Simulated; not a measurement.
Reaction (substitution at a C–S bond): `[SiH3][CH](S)[SbH2]` + NH₃ → `N[CH]([SiH3])[SbH2]` + H₂S

Calculated with an electronic-structure code (gas phase, PBE0-D4/def2-TZVP geometries, no zero-point term in ΔE). CBS: MP2 limit from def2 TZ/QZ plus the TZ coupled-cluster correction, frozen cores. This one scheme is used for every species. Functionals use def2-TZVPP. B3LYP here is the variant with VWN-RPA as its local correlation; programs differ in this. Elements past krypton have def2 core potentials. For Sb outer-core shells are correlated without core-valence functions, which leaves a few kJ/mol of doubt a bond. One conformer a species, not always the lowest.

(1) Is it downhill or uphill in electronic energy at CCSD(T)/CBS, and by how much? (Estimate.)

(2) What do these levels give: r2SCAN-D4, B3LYP-D4, B2PLYP, PBE, r2SCAN, PBE0, HF/def2-TZVPP, SCS-MP2/def2-TZVPP, CCSD(T)/def2-TZVPP, MP2/def2-QZVPP, SCS-MP2/def2-QZVPP, HF/CBS(def2)? (Best estimate.)

Largest T1 diagnostic among the species: 0.013.

Results:

(1) The program gave: Uphill: ΔE = +0.47 eV.

(2) Computed: r2SCAN-D4 0.41, B3LYP-D4 0.40, B2PLYP 0.41, PBE 0.37, r2SCAN 0.40, PBE0 0.39, HF/def2-TZVPP 0.36, SCS-MP2/def2-TZVPP 0.46, CCSD(T)/def2-TZVPP 0.41, MP2/def2-QZVPP 0.54, SCS-MP2/def2-QZVPP 0.49, HF/CBS(def2) 0.36 eV.

The D4 term adds +0.05 eV with B3LYP and +0.03 eV with PBE0; it sums over pairs of atoms, weighted by their polarisabilities, and B3LYP, whose exchange is more repulsive, gets the larger term. In def2-TZVPP, CCSD(T) changes the Hartree–Fock value by +0.06 eV (the triples alone add +0.02 eV) and MP2 changes it by +0.15 eV.

Wall-clock times of runs on species here (3 to 12 atoms): PBE0-D4/def2-TZVPP single point (4 runs), 0.25 to 4.7 s each; r2SCAN-D4/def2-TZVPP single point (4 runs), 0.45 to 7.5 s each; PBE0-D4/def2-TZVP relaxation (4 runs), 0.6 to 47 s each; CCSD(T)/def2-TZVPP single point (4 runs), 0.3 s to 5 min each. They ran on 2 to 4 threads of various AMD EPYC and Arm Neoverse processors (where recorded). Some hosts were shared, so the times are rough. The program was a development build.
